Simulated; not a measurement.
## Abstraction of F: C2HF3 + C2H3Sn → C2HF2 + C2H3FSn

Species: C2HF3 (trifluoroethylene) `FC=C(F)F`, singlet; C2H3Sn `C#[C][SnH2]`, doublet; C2HF2 `[CH]=C(F)F`, doublet; C2H3FSn `C#[C][SnH2][F]`, singlet. A radical takes F: the energy is the difference in strength between the C–F bond broken and the Sn–F bond made.

Shapes, held fixed at every level: PBE0-D4/def2-TZVP. Programs: an electronic-structure code. The zero-point and thermal change to 298 K, harmonic and unscaled (PBE0-D4/def2-TZVP), is -5.7 kJ/mol.

```tsv
level	kind	ΔH(298 K) (kJ/mol)	core time (sum over the molecules)
HF/def2-TZVPP	Hartree–Fock	-24.2	–
PBE-D4/def2-TZVPP	GGA	+25.9	23 s
B3LYP-D4/def2-TZVPP	global hybrid	+15.1	37 s
BHLYP-D4/def2-TZVPP	global hybrid	+7.0	28 s
PBE0-D4/def2-TZVPP	global hybrid	+21.9	25 s
r2SCAN0-D4/def2-TZVPP	global hybrid	+8.2	46 s
wB97M-V/def2-TZVPP	range-separated hybrid	+18.2	94 s
B2PLYP/def2-TZVPP	double hybrid	+10.0	46 s
```

B2PLYP/def2-TZVPP gives ΔH(298 K) = +10.0 kJ/mol; the levels span -24.2 to +25.9. They disagree on the sign: 7 of 8 are positive. The median of the levels is +12.6. No measured value is set beside it here. Spin contamination: C2HF2 (⟨S²⟩ up to 0.90). Open shells run unrestricted unless RO is named. For atoms past krypton def2 sets carry core potentials with scalar relativity. Correlated rows may include outer-core shells of Sn, which these sets cover unevenly. Core time is wall time times threads, on shared x86 and Arm servers, and rough.

Run times: 36 timed runs behind this (inputs of 5 to 7 atoms) took 1.2 s to 3.2 min of wall time each (median 5.2 s), on 2 threads (processor not recorded). Of these: PBE-D4/def2-TZVPP single point (4 runs), 1.2 to 4.1 s each; PBE0-D4/def2-TZVP vibrational analysis (4 runs), 42 s to 3.2 min each. The times give a sense of scale, and aren't a controlled comparison. The program was a development build.
